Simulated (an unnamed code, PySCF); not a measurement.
H3NSe2 (SMILES N[Se][SeH]), singlet, at a GFN2-xTB geometry. Base run: CASSCF(4,3)/STO-3G (PySCF).

Input for PySCF:
```python
from pyscf import gto, scf, mcscf
import numpy

mol = gto.M(
    atom='''
Se    0.44777387    0.67555759    0.61423992
N     2.11799231    0.32882371   -0.05355650
H     2.22080366    0.57567365   -1.03172447
H     2.42204319   -0.62756101    0.09250373
Se   -0.99193772   -0.68766937   -0.58469030
H    -0.96722179   -1.83807801    0.30942890
''',
    basis='sto-3g',
    verbose=4,
)

mf = scf.RHF(mol)
mf.kernel()
mc = mcscf.CASSCF(mf, 3, 4)
mc.fix_spin_(ss=0.0)
mc.kernel()
occ = numpy.linalg.eigvalsh(mc.fcisolver.make_rdm1(mc.ci, mc.ncas, mc.nelecas))[::-1]
ss = mc.fcisolver.spin_square(mc.ci, mc.ncas, mc.nelecas)[0]
print('natural occupations', occ.round(4), ' <S^2>', round(ss, 4))
```

Programs used: unnamed code, PySCF; a row that names a program was run with it.

Variants of this job, named by their change:

```
change                                                ΔE vs base (mEh)            natural occupations  <S^2> of the state
----------------------------------------------------  ----------------  -----------------------------  ------------------
base                                                             0.000                 2.00 1.96 0.04                0.00
conv_tol = 1e-5                                                  0.000                 2.00 1.96 0.04                0.00
fix_spin_ = off                                                  0.000                 2.00 1.96 0.04                0.00
start = MP2 natural orbitals                                       [?]                            [?]                0.00
active space = 4 electrons, 6 orbitals                         -17.665  1.97 1.96 0.04 0.03 0.00 0.00                0.00
active space = 4 electrons, 5 orbitals                         -17.425       1.97 1.96 0.04 0.03 0.00                0.00
active space = 8 electrons, 7 orbitals                             [?]                            [?]                0.00
correction = SC-NEVPT2                                         -75.364                 2.00 1.96 0.04                0.00
solver = newton                                                  0.000                 2.00 1.96 0.04                0.00
orbitals = fixed (CASCI)                                           [?]                            [?]                0.00
code = unnamed; correction = SC-NEVPT2, all electrons           -75.347                              -                   -
```

Problem. Fill in the missing entries.

Solution. 
- start = MP2 natural orbitals, ΔE vs base (mEh): -3.968
- start = MP2 natural orbitals, natural occupations: 2.00 1.97 0.03
- active space = 8 electrons, 7 orbitals, ΔE vs base (mEh): -41.406
- active space = 8 electrons, 7 orbitals, natural occupations: 1.99 1.97 1.96 1.96 0.04 0.04 0.03
- orbitals = fixed (CASCI), ΔE vs base (mEh): 13.273
- orbitals = fixed (CASCI), natural occupations: 2.00 1.99 0.01

Active orbitals are taken around the Fermi level unless the row says otherwise; CASSCF can end in different local minima, and two programs can end on different orbitals. State-averaged rows give the lowest state.

The unnamed code warned in this series: other orbitals give a lower active-space energy.
